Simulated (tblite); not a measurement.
Parent: `[CH2:1]=[CH:2][O:3][Si@H:4]([Cl:5])[CH2:6][Cl:7]` with C1–C2–O3–Si4 166°, C2–O3–Si4–Cl5 175°, O3–Si4–C6–Cl7 -65°, C3H6Cl2OSi.

The geometries are computed with GFN2-xTB (gas phase). One conformer each, not checked by frequencies here.

| coordinate of the parent | value |
| --- | --- |
| C1=C2 | 1.319 Å |
| C2–O3 | 1.359 Å |
| O3–Si4 | 1.614 Å |
| Si4–Cl5 | 1.997 Å |
| Si4–C6 | 1.917 Å |
| C6–Cl7 | 1.790 Å |
| C1–C2–O3 | 121.6° |
| C2–O3–Si4 | 135.4° |
| O3–Si4–Cl5 | 102.9° |
| O3–Si4–C6 | 111.9° |
| Cl5–Si4–C6 | 108.7° |
| Si4–C6–Cl7 | 110.1° |

Task: How does the shared frame change in `[CH3:1][O:2]/[CH:3]=[CH:4]\[O:5][Si@@H:6]([Cl:7])[CH2:8][Cl:9]` with C1–O2–C3–C4 -2°, C3–C4–O5–Si6 170°, C4–O5–Si6–Cl7 -177°, O5–Si6–C8–Cl9 65°, C4H8Cl2O2Si? Atoms pair as C1 = C3, C2 = C4, O3 = O5, Si4 = Si6, Cl5 = Cl7, C6 = C8, Cl7 = Cl9 (parent first).

Result: 
```csv
parent,relative,value in the relative,change
C1=C2,C3=C4,1.330 Å,+0.011
C2–O3,C4–O5,1.375 Å,+0.016
O3–Si4,O5–Si6,1.611 Å,-0.003
Si4–Cl5,Si6–Cl7,2.001 Å,+0.004
Si4–C6,Si6–C8,1.916 Å,-0.001
C6–Cl7,C8–Cl9,1.791 Å,+0.001
C1–C2–O3,C3–C4–O5,125.1°,+3.5
C2–O3–Si4,C4–O5–Si6,133.3°,-2.1
O3–Si4–Cl5,O5–Si6–Cl7,102.2°,-0.7
O3–Si4–C6,O5–Si6–C8,111.3°,-0.6
Cl5–Si4–C6,Cl7–Si6–C8,109.2°,+0.5
Si4–C6–Cl7,Si6–C8–Cl9,109.3°,-0.8
```

Of the parent's bonds, C2–O3 changes most (+0.016 Å). Bonds of the relative outside the shared frame: C1–O2 1.414, O2–C3 1.349 Å. Point group C1 → C1.

Task: How does the shared frame change in `[CH2:1]=[CH:2][O:3][Si@@H:4]([Cl:5])[SiH2:6][CH2:7][Cl:8]` with C1–C2–O3–Si4 -179°, C2–O3–Si4–Cl5 60°, O3–Si4–Si6–C7 62°, Si4–Si6–C7–Cl8 57°, C3H8Cl2OSi2? Atoms pair as C1 = C1, C2 = C2, O3 = O3, Si4 = Si4, Cl5 = Cl5 (parent first).

Result: 
```csv
parent,relative,value in the relative,change
C1=C2,C1=C2,1.320 Å,+0.001
C2–O3,C2–O3,1.354 Å,-0.005
O3–Si4,O3–Si4,1.628 Å,+0.014
Si4–Cl5,Si4–Cl5,2.034 Å,+0.037
C1–C2–O3,C1–C2–O3,121.8°,+0.2
C2–O3–Si4,C2–O3–Si4,134.4°,-1.0
O3–Si4–Cl5,O3–Si4–Cl5,109.6°,+6.7
```

Of the parent's bonds, Si4–Cl5 changes most (+0.037 Å). Bonds of the relative outside the shared frame: Si4–Si6 2.305, Si6–C7 1.917, C7–Cl8 1.786 Å. Point group C1 → C1.

Task: How does the shared frame change in `[CH2:1]=[CH:2][O:3][Si@:4]([Cl:5])([CH2:6][SiH3:7])[CH2:8][Cl:9]` with C1–C2–O3–Si4 162°, C2–O3–Si4–Cl5 48°, O3–Si4–C6–Si7 56°, O3–Si4–C8–Cl9 165°, C4H10Cl2OSi2? Atoms pair as C1 = C1, C2 = C2, O3 = O3, Si4 = Si4, Cl5 = Cl5, C6 = C8, Cl7 = Cl9 (parent first).

Result: 
| parent | relative | value in the relative | change |
| --- | --- | --- | --- |
| C1=C2 | C1=C2 | 1.320 Å | +0.001 |
| C2–O3 | C2–O3 | 1.357 Å | -0.002 |
| O3–Si4 | O3–Si4 | 1.629 Å | +0.015 |
| Si4–Cl5 | Si4–Cl5 | 2.024 Å | +0.027 |
| Si4–C6 | Si4–C8 | 1.909 Å | -0.008 |
| C6–Cl7 | C8–Cl9 | 1.782 Å | -0.008 |
| C1–C2–O3 | C1–C2–O3 | 122.1° | +0.5 |
| C2–O3–Si4 | C2–O3–Si4 | 131.1° | -4.3 |
| O3–Si4–Cl5 | O3–Si4–Cl5 | 109.8° | +6.9 |
| O3–Si4–C6 | O3–Si4–C8 | 100.9° | -11.0 |
| Cl5–Si4–C6 | Cl5–Si4–C8 | 109.7° | +1.0 |
| Si4–C6–Cl7 | Si4–C8–Cl9 | 110.0° | -0.1 |

Of the parent's bonds, Si4–Cl5 changes most (+0.027 Å). Bonds of the relative outside the shared frame: Si4–C6 1.893, C6–Si7 1.907 Å. Point group C1 → C1.

Task: How does the shared frame change in `[CH2:1]=[CH:2][O:3][Si@H:4]([Cl:5])[CH2:6][SiH2:7][Cl:8]` with C1–C2–O3–Si4 -165°, C2–O3–Si4–Cl5 -37°, O3–Si4–C6–Si7 -31°, Si4–C6–Si7–Cl8 -171°, C3H8Cl2OSi2? Atoms pair as C1 = C1, C2 = C2, O3 = O3, Si4 = Si4, Cl5 = Cl5, C6 = C6 (parent first).

Result: 
```tsv
parent	relative	value in the relative	change
C1=C2	C1=C2	1.320 Å	+0.001
C2–O3	C2–O3	1.354 Å	-0.005
O3–Si4	O3–Si4	1.625 Å	+0.011
Si4–Cl5	Si4–Cl5	2.021 Å	+0.024
Si4–C6	Si4–C6	1.889 Å	-0.028
C1–C2–O3	C1–C2–O3	121.9°	+0.3
C2–O3–Si4	C2–O3–Si4	133.2°	-2.2
O3–Si4–Cl5	O3–Si4–Cl5	110.3°	+7.4
O3–Si4–C6	O3–Si4–C6	102.7°	-9.2
Cl5–Si4–C6	Cl5–Si4–C6	112.7°	+4.0
```

Of the parent's bonds, Si4–C6 changes most (-0.028 Å). Bonds of the relative outside the shared frame: C6–Si7 1.901, Si7–Cl8 2.022 Å. Point group C1 → C1.

Task: How does the shared frame change in `[CH2:1]=[CH:2][CH2:3][O:4][Si@H:5]([Cl:6])[CH2:7][Cl:8]` with C1–C2–C3–O4 139°, C2–C3–O4–Si5 -153°, C3–O4–Si5–Cl6 175°, O4–Si5–C7–Cl8 -69°, C4H8Cl2OSi? Atoms pair as C1 = C2, C2 = C3, O3 = O4, Si4 = Si5, Cl5 = Cl6, C6 = C7, Cl7 = Cl8 (parent first).

Result: 
```json
{"parent": "C1=C2", "relative": "C2–C3", "value in the relative": "1.497 Å", "change": "+0.178"}
{"parent": "C2–O3", "relative": "C3–O4", "value in the relative": "1.412 Å", "change": "+0.053"}
{"parent": "O3–Si4", "relative": "O4–Si5", "value in the relative": "1.606 Å", "change": "-0.008"}
{"parent": "Si4–Cl5", "relative": "Si5–Cl6", "value in the relative": "1.997 Å", "change": "0.000"}
{"parent": "Si4–C6", "relative": "Si5–C7", "value in the relative": "1.917 Å", "change": "0.000"}
{"parent": "C6–Cl7", "relative": "C7–Cl8", "value in the relative": "1.790 Å", "change": "0.000"}
{"parent": "C1–C2–O3", "relative": "C2–C3–O4", "value in the relative": "109.3°", "change": "-12.3"}
{"parent": "C2–O3–Si4", "relative": "C3–O4–Si5", "value in the relative": "133.0°", "change": "-2.4"}
{"parent": "O3–Si4–Cl5", "relative": "O4–Si5–Cl6", "value in the relative": "102.5°", "change": "-0.4"}
{"parent": "O3–Si4–C6", "relative": "O4–Si5–C7", "value in the relative": "111.9°", "change": "0.0"}
{"parent": "Cl5–Si4–C6", "relative": "Cl6–Si5–C7", "value in the relative": "108.9°", "change": "+0.2"}
{"parent": "Si4–C6–Cl7", "relative": "Si5–C7–Cl8", "value in the relative": "109.9°", "change": "-0.2"}
```

Of the parent's bonds, C1–C2 changes most (+0.178 Å). Bonds of the relative outside the shared frame: C1=C2 1.319 Å. Point group C1 → C1.

Run times: 6 timed runs behind this (GFN2-xTB geometry optimisation; inputs of 13 to 19 atoms) took 0.81 to 3.3 s of wall time each (median 1.8 s), on one thread of various Arm Neoverse processors. The hosts were shared with other jobs.
